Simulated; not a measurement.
Input file for In(H)2(F)(NH3) (FH₅InN), SMILES N.[F][InH2] (of its parts, which are bonded in the computed structure), neutral, multiplicity 1, B3LYP-D3(BJ)/def2-SVP.

Input:
```yaml
crystal:
  periodic: [false, false, false]
  atoms:
    - {symbol: In, position_ang: [-0.26959185, -0.10306429, 0.34850308]}
    - {symbol: H, position_ang: [0.52314583, -0.81333816, 1.64788790]}
    - {symbol: H, position_ang: [-1.90334024, -0.19817574, -0.02889313]}
    - {symbol: F, position_ang: [0.56234197, 1.58767629, -0.23271696]}
    - {symbol: N, position_ang: [0.88948968, -0.82840300, -1.57169871]}
    - {symbol: H, position_ang: [0.49457252, -0.21643821, -2.28386297]}
    - {symbol: H, position_ang: [0.99698559, -1.76169260, -1.95871218]}
    - {symbol: H, position_ang: [1.81113154, -0.45047073, -1.35672710]}
basis:
  gaussian:
    orbitals: def2-SVP
hamiltonian:
  xc: b3lyp
  dispersion: d3bj
relax: {f_tol: 0.002, max_steps: 200}
```

It prints:

```
[...]
the calculation of the forces begins
reference -9461.60618214 eV, -347.7076138867 hartree; 21, 21 occupied and 58, 58 virtual orbitals, 933 factors
relax step   5: F+E_penalty+E_count = -9461.81432298 eV  Δ(F+E_penalty+E_count) = -6.221e-3 eV  max|allowed force component| = 8.952e-2 eV/Å  Δτ_max = 0.0797 Å  (27 SCF iters, accepted)
these checks for a lower state are left out or cut short: starts, cluster_reference, orbital_swaps, neighbouring_geometries, increment
integrals: 0.03 GiB planned
933 factors; integrals over basis functions are off by at most 5.8e-4 eV
mean field: 0.28 GiB planned
mean field -9461.59983893 eV, -347.7073807781 hartree, gradient 8.9e-6 eV, S^2 0.000000; 0 other end points of the search recorded, 0 dependent functions left out
the calculation of the forces begins
reference -9461.60011037 eV, -347.7073907532 hartree; 21, 21 occupied and 58, 58 virtual orbitals, 933 factors
relax step   6: F+E_penalty+E_count = -9461.80766551 eV  Δ(F+E_penalty+E_count) = +6.657e-3 eV  max|allowed force component| = 8.086e-1 eV/Å  Δτ_max = 0.1979 Å  (27 SCF iters, rejected (line search))
these checks for a lower state are left out or cut short: starts, cluster_reference, orbital_swaps, neighbouring_geometries, increment
integrals: 0.03 GiB planned
933 factors; integrals over basis functions are off by at most 5.1e-4 eV
mean field: 0.28 GiB planned
mean field -9461.61639127 eV, -347.7079890654 hartree, gradient 1.9e-5 eV, S^2 0.000000; 0 other end points of the search recorded, 0 dependent functions left out
the calculation of the forces begins
reference -9461.61666226 eV, -347.7079990240 hartree; 21, 21 occupied and 58, 58 virtual orbitals, 933 factors
relax step   7: F+E_penalty+E_count = -9461.82474577 eV  Δ(F+E_penalty+E_count) = -1.042e-2 eV  max|allowed force component| = 9.488e-2 eV/Å  Δτ_max = 0.0949 Å  (27 SCF iters, accepted)
these checks for a lower state are left out or cut short: starts, cluster_reference, orbital_swaps, neighbouring_geometries, increment
integrals: 0.03 GiB planned
933 factors; integrals over basis functions are off by at most 5.3e-4 eV
mean field: 0.28 GiB planned
mean field -9461.62583147 eV, -347.7083359861 hartree, gradient 1.9e-5 eV, S^2 0.000000; 0 other end points of the search recorded, 0 dependent functions left out
the calculation of the forces begins
reference -9461.62610191 eV, -347.7083459248 hartree; 21, 21 occupied and 58, 58 virtual orbitals, 933 factors
relax step   8: F+E_penalty+E_count = -9461.83412287 eV  Δ(F+E_penalty+E_count) = -9.377e-3 eV  max|allowed force component| = 2.988e-1 eV/Å  Δτ_max = 0.0975 Å  (27 SCF iters, accepted)
these checks for a lower state are left out or cut short: starts, cluster_reference, orbital_swaps, neighbouring_geometries, increment
integrals: 0.03 GiB planned
933 factors; integrals over basis functions are off by at most 5.4e-4 eV
mean field: 0.28 GiB planned
mean field evaluation 64: about -9461.4829 eV, gradient 6.1e0 eV
mean field -9461.63502420 eV, -347.7086738129 hartree, gradient 2.3e-5 eV, S^2 0.000000; 0 other end points of the search recorded, 0 dependent functions left out
the calculation of the forces begins
reference -9461.63529377 eV, -347.7086837192 hartree; 21, 21 occupied and 58, 58 virtual orbitals, 933 factors
relax step   9: F+E_penalty+E_count = -9461.84374914 eV  Δ(F+E_penalty+E_count) = -9.626e-3 eV  max|allowed force component| = 5.713e-1 eV/Å  Δτ_max = 0.1458 Å  (26 SCF iters, accepted)
these checks for a lower state are left out or cut short: starts, cluster_reference, orbital_swaps, neighbouring_geometries, increment
integrals: 0.03 GiB planned
933 factors; integrals over basis functions are off by at most 4.9e-4 eV
mean field: 0.28 GiB planned
mean field -9461.63521555 eV, -347.7086808446 hartree, gradient 8.9e-6 eV, S^2 0.000000; 0 other end points of the search recorded, 0 dependent functions left out
the calculation of the forces begins
reference -9461.63548471 eV, -347.7086907362 hartree; 21, 21 occupied and 58, 58 virtual orbitals, 933 factors
relax step  10: F+E_penalty+E_count = -9461.84286597 eV  Δ(F+E_penalty+E_count) = +8.832e-4 eV  max|allowed force component| = 7.234e-1 eV/Å  Δτ_max = 0.1944 Å  (27 SCF iters, rejected (line search))
these checks for a lower state are left out or cut short: starts, cluster_reference, orbital_swaps, neighbouring_geometries, increment
integrals: 0.03 GiB planned
933 factors; integrals over basis functions are off by at most 5.0e-4 eV
mean field: 0.28 GiB planned
mean field -9461.65528310 eV, -347.7094183137 hartree, gradient 1.9e-5 eV, S^2 0.000000; 0 other end points of the search recorded, 0 dependent functions left out
the calculation of the forces begins
reference -9461.65555117 eV, -347.7094281652 hartree; 21, 21 occupied and 58, 58 virtual orbitals, 933 factors
relax step  11: F+E_penalty+E_count = -9461.86462623 eV  Δ(F+E_penalty+E_count) = -2.088e-2 eV  max|allowed force component| = 3.187e-1 eV/Å  Δτ_max = 0.0953 Å  (27 SCF iters, accepted)
these checks for a lower state are left out or cut short: starts, cluster_reference, orbital_swaps, neighbouring_geometries, increment
integrals: 0.03 GiB planned
933 factors; integrals over basis functions are off by at most 4.5e-4 eV
mean field: 0.28 GiB planned
mean field -9461.67064589 eV, -347.7099828858 hartree, gradient 2.0e-5 eV, S^2 0.000000; 0 other end points of the search recorded, 0 dependent functions left out
the calculation of the forces begins
reference -9461.67091333 eV, -347.7099927139 hartree; 21, 21 occupied and 58, 58 virtual orbitals, 933 factors
relax step  12: F+E_penalty+E_count = -9461.87998877 eV  Δ(F+E_penalty+E_count) = -1.536e-2 eV  max|allowed force component| = 6.498e-2 eV/Å  Δτ_max = 0.1000 Å  (27 SCF iters, accepted)
these checks for a lower state are left out or cut short: starts, cluster_reference, orbital_swaps, neighbouring_geometries, increment
integrals: 0.03 GiB planned
933 factors; integrals over basis functions are off by at most 4.7e-4 eV
mean field: 0.28 GiB planned
mean field evaluation 96: about -9461.6711 eV, gradient 2.2e-4 eV
mean field -9461.67112295 eV, -347.7100004175 hartree, gradient 6.7e-6 eV, S^2 0.000000; 0 other end points of the search recorded, 0 dependent functions left out
the calculation of the forces begins
reference -9461.67138999 eV, -347.7100102309 hartree; 21, 21 occupied and 58, 58 virtual orbitals, 933 factors
relax step  13: F+E_penalty+E_count = -9461.88111049 eV  Δ(F+E_penalty+E_count) = -1.122e-3 eV  max|allowed force component| = 2.820e-1 eV/Å  Δτ_max = 0.1463 Å  (27 SCF iters, accepted)
these checks for a lower state are left out or cut short: starts, cluster_reference, orbital_swaps, neighbouring_geometries, increment
integrals: 0.03 GiB planned
933 factors; integrals over basis functions are off by at most 4.5e-4 eV
mean field: 0.28 GiB planned
mean field -9461.64296784 eV, -347.7089657363 hartree, gradient 1.8e-5 eV, S^2 0.000000; 0 other end points of the search recorded, 0 dependent functions left out
the calculation of the forces begins
reference -9461.64323419 eV, -347.7089755244 hartree; 21, 21 occupied and 58, 58 virtual orbitals, 933 factors
relax step  14: F+E_penalty+E_count = -9461.85280066 eV  Δ(F+E_penalty+E_count) = +2.831e-2 eV  max|allowed force component| = 4.058e-1 eV/Å  Δτ_max = 0.1199 Å  (27 SCF iters, rejected (line search))
these checks for a lower state are left out or cut short: starts, cluster_reference, orbital_swaps, neighbouring_geometries, increment
integrals: 0.03 GiB planned
933 factors; integrals over basis functions are off by at most 4.4e-4 eV
mean field: 0.28 GiB planned
mean field -9461.67594983 eV, -347.7101778021 hartree, gradient 1.8e-5 eV, S^2 0.000000; 0 other end points of the search recorded, 0 dependent functions left out
the calculation of the forces begins
reference -9461.67621651 eV, -347.7101876024 hartree; 21, 21 occupied and 58, 58 virtual orbitals, 933 factors
relax step  15: F+E_penalty+E_count = -9461.88585139 eV  Δ(F+E_penalty+E_count) = -4.741e-3 eV  max|allowed force component| = 7.941e-3 eV/Å  Δτ_max = 0.0213 Å  (28 SCF iters, accepted)
these checks for a lower state are left out or cut short: starts, cluster_reference, orbital_swaps, neighbouring_geometries, increment
integrals: 0.03 GiB planned
933 factors; integrals over basis functions are off by at most 4.4e-4 eV
mean field: 0.28 GiB planned
mean field -9461.67606031 eV, -347.7101818621 hartree, gradient 1.4e-5 eV, S^2 0.000000; 0 other end points of the search recorded, 0 dependent functions left out
the calculation of the forces begins
reference -9461.67632701 eV, -347.7101916630 hartree; 21, 21 occupied and 58, 58 virtual orbitals, 933 factors
relax step  16: F+E_penalty+E_count = -9461.88590553 eV  Δ(F+E_penalty+E_count) = -5.414e-5 eV  max|allowed force component| = 4.031e-3 eV/Å  Δτ_max = 0.0056 Å  (22 SCF iters, accepted)
these checks for a lower state are left out or cut short: starts, cluster_reference, orbital_swaps, neighbouring_geometries, increment
integrals: 0.03 GiB planned
933 factors; integrals over basis functions are off by at most 4.4e-4 eV
mean field: 0.28 GiB planned
mean field -9461.67610985 eV, -347.7101836825 hartree, gradient 8.5e-5 eV, S^2 0.000000; 0 other end points of the search recorded, 0 dependent functions left out
the calculation of the forces begins
reference -9461.67637656 eV, -347.7101934841 hartree; 21, 21 occupied and 58, 58 virtual orbitals, 933 factors
relax step  17: F+E_penalty+E_count = -9461.88590816 eV  Δ(F+E_penalty+E_count) = -2.627e-6 eV  max|allowed force component| = 3.845e-3 eV/Å  Δτ_max = 0.0029 Å  (19 SCF iters, accepted)
these checks for a lower state are left out or cut short: starts, cluster_reference, orbital_swaps, neighbouring_geometries, increment
integrals: 0.03 GiB planned
933 factors; integrals over basis functions are off by at most 4.4e-4 eV
mean field: 0.28 GiB planned
mean field -9461.67608850 eV, -347.7101828978 hartree, gradient 2.5e-5 eV, S^2 0.000000; 0 other end points of the search recorded, 0 dependent functions left out
the calculation of the forces begins
reference -9461.67635522 eV, -347.7101926998 hartree; 21, 21 occupied and 58, 58 virtual orbitals, 933 factors
relax step  18: F+E_penalty+E_count = -9461.88591350 eV  Δ(F+E_penalty+E_count) = -5.337e-6 eV  max|allowed force component| = 1.705e-3 eV/Å  Δτ_max = 0.0018 Å  (19 SCF iters, accepted)
integrals: 0.03 GiB planned
933 factors; integrals over basis functions are off by at most 4.4e-4 eV
mean field: 0.28 GiB planned
mean field evaluation 128: about -9461.6761 eV, gradient 2.5e-5 eV
mean field -9461.67608850 eV, -347.7101828978 hartree, gradient 2.5e-5 eV, S^2 0.000000; 1 other end points of the search recorded, 0 dependent functions left out
the calculation of the forces begins
reference -9461.67635522 eV, -347.7101926998 hartree; 21, 21 occupied and 58, 58 virtual orbitals, 933 factors
Total energy: -9461.88618022 eV, -347.7179036264 hartree
Atom 0 at    -0.289684    -0.132013     0.385784 Å, force     0.000421    -0.001243    -0.000927 eV/Å
Atom 1 at     0.420468    -1.122740     1.610798 Å, force    -0.000502     0.000487    -0.000462 eV/Å
Atom 2 at    -1.908890     0.174657    -0.134364 Å, force     0.000434     0.000051     0.000384 eV/Å
Atom 3 at     0.912985     1.438869    -0.051324 Å, force     0.000466     0.001705     0.000660 eV/Å
Atom 4 at     0.828717    -0.802195    -1.605526 Å, force     0.000538    -0.000570    -0.000189 eV/Å
Atom 5 at     0.302271    -0.882092    -2.476215 Å, force    -0.000215     0.000287    -0.000208 eV/Å
Atom 6 at     1.513754    -1.557822    -1.568693 Å, force     0.000243    -0.001014     0.000321 eV/Å
Atom 7 at     1.325115     0.099429    -1.596681 Å, force    -0.001385     0.000297     0.000420 eV/Å
Dipole moment:     0.077427    -0.711896    -0.632845 e Å
```

Self-consistency was reached.
